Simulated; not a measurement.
Saddle search on CH5AlOS, singlet by partitioned rational-function steps on PBE0-D4/def2-TZVP gradients, from this start:

```
9
angstrom
Al -0.3672 0.0189 -0.4715
O -0.5239 -1.6358 0.3975
S -2.0375 -0.5024 -1.6089
H -1.4414 -1.6099 -0.3453
C 1.0542 1.2118 0.0875
H -0.7162 -1.8472 1.3202
H 0.8218 1.6674 1.0636
H 1.2024 2.0297 -0.6344
H 2.0076 0.6675 0.1913
```

| step | energy less the last (meV) | largest force (eV/Å) | curvature followed (eV/Å²) |
| --- | --- | --- | --- |
| 1 | 8.9 | 0.271 | -4.83 |
| 2 | 1.9 | 0.129 | -4.96 |
| 3 | 2.8 | 0.297 | -4.98 |
| 4 | 5.0 | 0.352 | -5.17 |
| 5 | 2.3 | 0.392 | -6.25 |
| 6 | 0.6 | 0.136 | -6.93 |
| 7 | 0.9 | 0.293 | -7.86 |
| 8 | 0.4 | 0.108 | -8.06 |
| 9 | 0.1 | 0.049 | -8.04 |
| 10 | 0.0 | 0.017 | -8.38 |
| 11 | 0.0 | 0.019 | -8.42 |
| 12 | 0.0 | 0.006 | -8.38 |

The search ended at:

Al1  (-0.353, -0.002, -0.474)
O2  (-0.535, -1.626, 0.427)
S3  (-1.980, -0.528, -1.662)
H4  (-1.422, -1.611, -0.330)
C5  (1.054, 1.202, 0.086)
H6  (-0.783, -1.765, 1.346)
H7  (0.883, 1.559, 1.105)
H8  (1.112, 2.073, -0.570)
H9  (2.024, 0.698, 0.073)
(Å)

Timing: the run behind this (9 atoms in its input) needed 23 s of wall time on 4 threads of Intel Xeon Platinum 8488C. Command: `dft run in.yaml --threads 4 --pin off --events-out ev --progress --plain --max-ram 9574MiB`. The host was shared, so the time is rough. The program was a development build.
